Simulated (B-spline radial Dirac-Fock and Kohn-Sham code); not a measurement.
# Magnetic form factor of the 6d shell of Np

System: the Np atom, [Rn] 5f3 6d1 7s2 7p1 (not the ground configuration).

The computed values come from a radial finite-basis atomic code: configuration-average Dirac-Fock orbitals. ⟨j_K⟩ is the integral of the 6d radial density with the spherical Bessel function j_K(4πsr), s = sin θ/λ.

| s (Å⁻¹) | ⟨j0⟩ | ⟨j2⟩ | ⟨j4⟩ |
| --- | --- | --- | --- |
| 0 | 1.0000 | 0.0000 | 0.0000 |
| 0.07 | 0.7315 | 0.1001 | 0.0051 |
| 0.09 | 0.5964 | 0.1438 | 0.0121 |
| 0.1 | 0.5279 | 0.1637 | 0.0170 |
| 0.13 | 0.3355 | 0.2086 | 0.0365 |
| 0.15 | 0.2274 | 0.2237 | 0.0521 |
| 0.19 | 0.0719 | 0.2195 | 0.0831 |
| 0.23 | -0.0093 | 0.1838 | 0.1060 |
| 0.28 | -0.0399 | 0.1230 | 0.1166 |
| 0.34 | -0.0278 | 0.0584 | 0.1063 |
| 0.42 | 0.0028 | 0.0083 | 0.0731 |
| 0.51 | 0.0199 | -0.0076 | 0.0356 |
| 0.62 | 0.0177 | -0.0019 | 0.0078 |
| 0.75 | 0.0060 | 0.0079 | -0.0022 |
| 0.92 | -0.0023 | 0.0101 | 0.0010 |
| 1.12 | -0.0014 | 0.0047 | 0.0058 |
| 1.37 | 0.0024 | -0.0003 | 0.0054 |

Radial moments of the shell: ⟨r²⟩ = 8.693, ⟨r⁴⟩ = 131.3, ⟨r⁶⟩ = 3297 in powers of bohr.
